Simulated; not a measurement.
Someone proposes this structure and relaxes it. F5Si2 (intended: SMILES F[Si](F)[Si](F)(F)F), all coordinates scaled by 1.25.

```xyz
7

F      2.4608    -1.7489     0.3779
Si     1.6430    -0.2112    -0.6206
F      2.7609     1.2610     0.1760
Si    -1.0880     0.0789     0.0119
F     -2.0450    -0.4122     1.6860
F     -1.6427     1.9618    -0.2601
F     -2.0890    -0.9292    -1.3709
```
Charge 0, spin multiplicity 2.

Method: PBE0/def2-TZVP, unrestricted as run.

After 20 energy evaluations the energy has fallen by 197.9 kcal/mol and the intended bonds are there. Against the start: Newly counted as bonds: Si2–Si4 (2.82 → 2.37 Å). The end point (Cs): minimum.

Final geometry:
Bonds (Å): F1–Si2 1.592, Si2–F3 1.592, Si2–Si4 2.367, Si4–F5 1.577, Si4–F6 1.577, Si4–F7 1.577; angles (°): F1–Si2–F3 107.0, F1–Si2–Si4 108.5, F3–Si2–Si4 108.5, Si2–Si4–F5 115.8, Si2–Si4–F6 108.6, Si2–Si4–F7 108.6, F5–Si4–F6 107.8, F5–Si4–F7 107.9, F6–Si4–F7 107.9.

At the end point <S²> = 0.75. Bonds are judged by distance (1.2 times the sum of covalent radii, 1.32 for bridging hydrogen, 1.5 where pieces are held stiffly; atoms across a flat four-ring of two O, N, S or halogen bridges, and doubly bridged s-block atoms, are not joined).
